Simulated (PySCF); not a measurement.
## MBe for M along the halogens

CCSD(T) with double-zeta basis sets in PySCF, for the lowest determinant that a PBE0 search found; no spin–orbit coupling. De refers to high-spin ground-configuration atoms.

```
 M               basis  reference, frozen orbitals  state (unpaired electrons)  Re (Å)  ωe (cm⁻¹)  De (eV)
 F         aug-cc-pVDZ                      UHF, 1               doublet (σ ↑)   1.409       1181     5.40
Cl            def2-SVP                      UHF, 5               doublet (σ ↑)   1.848        811     3.28
Br            def2-SVP                      UHF, 9               doublet (σ ↑)   2.005        684     2.77
 I            def2-SVP                      UHF, 4               doublet (σ ↑)   2.228        589     2.04
At  cc-pVDZ/cc-pVDZ-PP                      UHF, 4               doublet (σ ↑)   2.288        579     2.01
```

The shortest bond is that of BeF (1.409 Å), the longest that of BeAt (2.288 Å).

The rows differ in basis set, which adds steps of its own.

Relativity is treated differently too: F no relativity; Cl no relativity; Br no relativity; I scalar-relativistic core potentials; At scalar-relativistic core potentials.

Down a group bonds as a rule get longer and wavenumbers fall, partly through the reduced mass; this series shows no clear exception.

Correlated steps freeze the inner cores (1 to 9 orbitals); shallow outer-core shells are correlated. Correlated levels converge slowly with the basis: in double zeta they bind strong bonds too weakly, by up to about 1 eV, and carry superposition errors of some tenths. Spin–orbit coupling is left out, which matters for elements this heavy, above all for dissociation energies. States were picked by a PBE0 search and need not be the measured ground states.
